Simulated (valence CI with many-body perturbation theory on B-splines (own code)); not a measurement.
**Md⁷⁰⁺: calculated level list**

Computed by relativistic CI+MBPT: three valence electrons over a frozen Dirac-Fock core [Ar] 3d10, radial functions for each j: 11 s, 11 p, 9 d, 7 f, 5 g, 2 h, 1 i, with the one-electron correlation potential Σ1 (screened to all orders), the two-electron term Σ2, the three-electron term Σ3, Breit, model QED; selected single and double excitations, second order for the rest (own B-spline code, finite nucleus).

No measured spectrum was set against this ion. As an estimate, large intervals hold to a few tenths of a per cent, small ones and those within an open d or f shell to about a per cent.

Levels 46 to 71 of 71, with energies above the lowest level, (4s^2 4p1/2) J=1/2. "Leading %" is the weight of the configuration and term that name the level; weights of strongly mixed levels are sums over their largest components and can fall short. In the jj column 3d3/2^4 stands for four electrons in 3d with j = 3/2. Lifetimes count E1, E2, E3, M1 and M2 decay at the calculated energies, and are blank where another channel may lead or the interval is too uncertain; long ones can be off by a factor of two.

```csv
No.,Configuration,Term,J,E (eV),Leading %,Second component,Lifetime,g,Leading jj
46,4s.4p.4d,4F°,9/2,1563.2,100,,1.05 ns,1.322,4s 4p3/2 4d5/2 (100 %)
47,4s.4p.4d,2D°,5/2,1580.6,45,40 % 4s.4p.4d 4P°,348 fs,1.351,4s 4p3/2 4d5/2 (99 %)
48,4s.4p.4d,2F°,7/2,1588.4,53,35 % 4s.4p.4d 4D°,403 fs,1.244,4s 4p3/2 4d5/2 (98 %)
49,4s.4p.4d,2D°,3/2,1590.5,45,37 % 4s.4p.4d 2P°,381 fs,1.129,4s 4p3/2 4d5/2 (97 %)
50,4s.4p.4d,2F°,7/2,1600.7,64,27 % 4s.4p.4d 4D°,93.8 fs,1.218,4s 4p3/2 4d5/2 (99 %)
51,4s.4p.4d,2P°,1/2,1607.6,83,8 % 4s.4p.4d 4D°,478 fs,0.736,4s 4p3/2 4d5/2 (98 %)
52,4s.4p.4d,2P°,3/2,1613.6,73,10 % 4s.4p.4d 4P°,88.9 fs,1.305,4s 4p3/2 4d5/2 (99 %)
53,4s.4p.4d,2D°,5/2,1618.4,61,23 % 4s.4p.4d 2F°,85.4 fs,1.113,4s 4p3/2 4d5/2 (98 %)
54,4p2.4d,2F,5/2,1648.5,48,40 % 4p2.4d 4F,169 fs,0.951,4p1/2 4p3/2 4d3/2 (97 %)
55,4p2.4d,4F,3/2,1652.2,41,25 % 4p2.4d 4D,122 fs,0.896,4p1/2 4p3/2 4d3/2 (99 %)
56,4p2.4d,4D,1/2,1652.8,81,16 % 4p2.4d 2P,122 fs,0.170,4p1/2 4p3/2 4d3/2 (100 %)
57,4p2.4d,2G,7/2,1659.1,55,25 % 4p2.4d 2F,126 fs,1.012,4p1/2 4p3/2 4d3/2 (98 %)
58,4p2.4d,2D,3/2,1678.7,41,27 % 4p2.4d 2P,50.1 fs,1.156,4p1/2 4p3/2 4d3/2 (96 %)
59,4p2.4d,2D,5/2,1680.3,36,17 % 4p2.4d 4F,53.4 fs,1.140,4p1/2 4p3/2 4d3/2 (95 %)
60,4p2.4d,2P,1/2,1681.5,37,34 % 4p2.4d 4P,57.1 fs,1.693,4p1/2 4p3/2 4d3/2 (95 %)
61,4s.4d2,4F,3/2,1737.8,74,22 % 4s.4d2 2D,45.5 fs,0.520,4s 4d3/2^2 (96 %)
62,4s.4d2,4F,5/2,1748.2,40,26 % 4s.4d2 2D,40.4 fs,1.051,4s 4d3/2^2 (92 %)
63,4p2.4d,4D,7/2,1754.8,49,34 % 4p2.4d 4F,131 fs,1.303,4p1/2 4p3/2 4d5/2 (99 %)
64,4s.4d2,4P,1/2,1758.6,51,33 % 4s.4d2 2S,42.1 fs,2.148,4s 4d3/2^2 (94 %)
65,4p2.4d,2G,9/2,1759.7,62,33 % 4p2.4d 4F,205 fs,1.173,4p1/2 4p3/2 4d5/2 (94 %)
66,4p2.4d,2P,3/2,1764.8,50,22 % 4p2.4d 4P,133 fs,1.326,4p1/2 4p3/2 4d5/2 (98 %)
67,4p2.4d,2D,5/2,1766.9,39,27 % 4p2.4d 2F,135 fs,1.103,4p1/2 4p3/2 4d5/2 (95 %)
68,4p2.4d,4P,5/2,1780.7,43,28 % 4p2.4d 2D,111 fs,1.283,4p1/2 4p3/2 4d5/2 (97 %)
69,4p2.4d,2F,7/2,1781.1,63,18 % 4p2.4d 4F,144 fs,1.128,4p1/2 4p3/2 4d5/2 (93 %)
70,4p2.4d,2D,3/2,1787.0,60,18 % 4p2.4d 2P,127 fs,0.927,4p1/2 4p3/2 4d5/2 (95 %)
71,4p2.4d,2P,1/2,1787.4,53,38 % 4p2.4d 2S,157 fs,1.211,4p1/2 4p3/2 4d5/2 (95 %)
```

The run behind this took 98 s (wall time) on one thread of Arm Neoverse V2. The host was shared with other jobs, which can slow a run.
